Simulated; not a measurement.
Results of a calculation; reference values are marked as such.
Md9+, 92 electrons, occupied as [Rn] 5f6. Code: a radial shooting solver on a logarithmic mesh with Libxc functionals. Model: scalar-relativistic Kohn-Sham, LDA (Slater exchange, VWN5 correlation), spin-polarised, spherical densities, finite nucleus; open shells are filled with parallel spins first (spin-orbit coupling, left out, can overturn this in heavy ions); Fermi nuclear charge, rms radius 5.89 fm (estimated from 0.836 A^(1/3) + 0.57 fm).

Unscreened Slater integrals over Kohn-Sham orbitals (eV). They are taken over the spin-up orbitals.

| integral | value |
|---|---|
| F0(6p,6p) | 18.683 |
| F2(6p,6p) | 10.322 |
| F0(6p,5f) | 21.404 |
| F2(6p,5f) | 9.2720 |
| G2(6p,5f) | 4.8085 |
| G4(6p,5f) | 3.8398 |
| F0(6p,6s) | 20.007 |
| G1(6p,6s) | 12.544 |
| F0(6p,5d) | 22.371 |
| F2(6p,5d) | 8.0973 |
| G1(6p,5d) | 2.3091 |
| G3(6p,5d) | 2.2932 |
| F0(5f,5f) | 27.889 |
| F2(5f,5f) | 14.356 |
| F4(5f,5f) | 9.5926 |
| F6(5f,5f) | 7.1313 |
| F0(5f,6s) | 23.970 |
| G3(5f,6s) | 6.6184 |
| F0(5f,5d) | 30.582 |
| F2(5f,5d) | 15.466 |
| F4(5f,5d) | 10.300 |
| G1(5f,5d) | 19.040 |
| G3(5f,5d) | 11.957 |
| G5(5f,5d) | 8.6141 |
| F0(6s,6s) | 21.861 |
| F0(6s,5d) | 25.389 |
| G2(6s,5d) | 4.4701 |
| F0(5d,5d) | 34.348 |
| F2(5d,5d) | 18.202 |
| F4(5d,5d) | 12.474 |

Derived for the open shells (J is the average intra-shell exchange parameter used in DFT+U). 5f: F4/F2 = 0.668, F6/F2 = 0.497, J = (286 F2 + 195 F4 + 250 F6)/6435 = 1.206 eV.

The calculation behind this took 0.32 s on one thread (processor not recorded).
